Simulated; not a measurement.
`CBSCN` + NH₃ → `CBN` + `NCS`  (ligand exchange at a B–S bond)

Gas-phase electronic energies from the program, PBE0-D4/def2-TZVP geometries. CCSD(T)/CBS is the MP2 limit (def2-TZVPP, def2-QZVPP) plus CCSD(T) − MP2 in def2-TZVPP, frozen cores. This one scheme is used for every species. Functionals use def2-TZVPP. One conformer a species, not always the lowest.

```tsv
level	ΔE (eV)
PBE-D4	-0.15
ωB97X-V	-0.27
```

**Question.** What does CCSD(T)/CBS give? (An estimate is asked.)

**Answer.** Computed: -0.23 eV. The listed levels differ from it by 0.08, -0.04 eV.

Largest T1 diagnostic among the species: 0.013.

In def2-TZVPP, CCSD(T) changes the Hartree–Fock value by +0.18 eV (the triples alone add +0.05 eV) and MP2 changes it by +0.21 eV. From PBE to PBE0 (25 % exact exchange), in def2-TZVPP and without D4, ΔE moves by −0.04 eV.

CCSD(T)/CBS has its own doubt, a few kJ/mol and more with outer-core shells, so smaller differences from it don't rank the levels.

Wall-clock times of runs on species here: PBE0-D4/def2-TZVP vibrational analysis (3 runs), 7.5 to 65 s each. They ran on 2 threads of AMD EPYC 7R13 or Arm Neoverse V2 (where recorded). Some shared hosts; development build.
